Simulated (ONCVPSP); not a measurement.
## Wu-Cohen ONCV dataset for palladium, scalar-relativistic all-electron reference.

```
Element                 : palladium
Generator               : ONCVPSP 4.0.1
Type                    : optimised norm-conserving Vanderbilt (ONCV)
Functional              : Wu-Cohen
Relativity              : scalar-relativistic
Frozen core             : [Ar] 3d10
Valence charge          : 18
Reference configuration : 4s2 4p6 4d10
Partial waves           : 4s: rc 1.35 bohr, ncon 4, nbas 7, qcut 9 1/bohr, 2 projectors, debl 2.5 Ha; 4p: rc 1.45 bohr, ncon 4, nbas 7, qcut 9 1/bohr, 2 projectors, debl 0.9 Ha; 4d: rc 2.10 bohr, ncon 5, nbas 9, qcut 8.9 1/bohr, 1 projector
Local potential         : polynomial inside 1.15 bohr (lpopt 5, dvloc0 -1 Ha)
Core correction         : Teter function, fcfact 3.75, rcfact 1
```

In the s channel the program set the typed energies aside and used -3.134, 0.250 Ha. In the p channel the program set the typed energies aside and used -1.880, 0.250 Ha.

All-electron outer shells of the reference configuration (Wu-Cohen, scalar-relativistic, ld1.x):

```json
{"shell": "4s", "level (eV)": "-85.28", "outermost node (bohr)": "0.45", "outermost maximum (bohr)": "0.85"}
{"shell": "4p", "level (eV)": "-51.16", "outermost node (bohr)": "0.46", "outermost maximum (bohr)": "0.91"}
{"shell": "4d", "level (eV)": "-4.04", "outermost node (bohr)": "0.45", "outermost maximum (bohr)": "1.10"}
```

Question: Estimate the cutoffs (Ha) at which the residual kinetic energy of the hardest occupied pseudo-wave falls to 1 and 0.1 mHa per electron.

Answer: 31 Ha and 36 Ha.

Question: What does a ghost test show?

Answer: No bound ghost flagged; GHOST(+) flagged for s at 326.7 eV.

Question: Which valence shell sets the plane-wave cutoff?

Answer: 4s: 31 Ha for 1 mHa per electron, against 25 Ha for 4p.

Its largest configuration-test error is -102 meV (4s2 4p5 4d10). 1 of 4 tests not solved or not reliable.

Timing: the ONCVPSP run behind this took 4 s of wall time on one thread (processor not recorded).
